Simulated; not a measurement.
Computed with an electronic-structure code on PBE0-D4/def2-TZVP structures; ΔE is electronic, products minus reactants. CCSD(T)/CBS is the MP2 limit (def2-TZVPP, def2-QZVPP) plus CCSD(T) − MP2 in def2-TZVPP, frozen cores. This one scheme is used for every species. Each species was taken in one conformer, which may not be the lowest.

Consider the substitution at a C–C bond: `BOCC` + NH₃ → `BOCN` + CH₄.

```tsv
species	MP2/def2-SVP energy (Eh)
`BOCC`	-179.81341
NH₃	-56.33509
`BOCN`	-195.81957
CH₄	-40.33046
```

(1) Work out ΔE.

Largest T1 diagnostic among the species: 0.013.

Answers

(1) ΔE = (-195.81957) + (-40.33046) − (-179.81341) − (-56.33509) = -0.00153 Eh = -4.0 kJ/mol. CCSD(T)/CBS gives +8.0 kJ/mol.

Leaving LDA and LC-ωPBE aside and taking each functional with its dispersion term where it has one, the values, not all of them listed here, spread over 4.8 kJ/mol, from BLYP-D4 to PBE-QIDH. From BLYP to BHLYP (50 % exact exchange), in def2-TZVPP and without D4, ΔE moves by +3.5 kJ/mol. At CCSD(T), def2-SVP lies −12.4 kJ/mol from the extrapolated value and def2-TZVPP −2.5 kJ/mol.

Wall times of runs on species here (4 to 11 atoms): BLYP-D4/def2-TZVPP single point (4 runs), 0.25 to 2.2 s each; PBE0-D4/def2-TZVP vibrational analysis (4 runs), 1.7 s to 2 min each. They ran on 2 to 4 threads of AMD EPYC 7R13 or Arm Neoverse V1 (where recorded). Some hosts were shared, and the program was a development build.
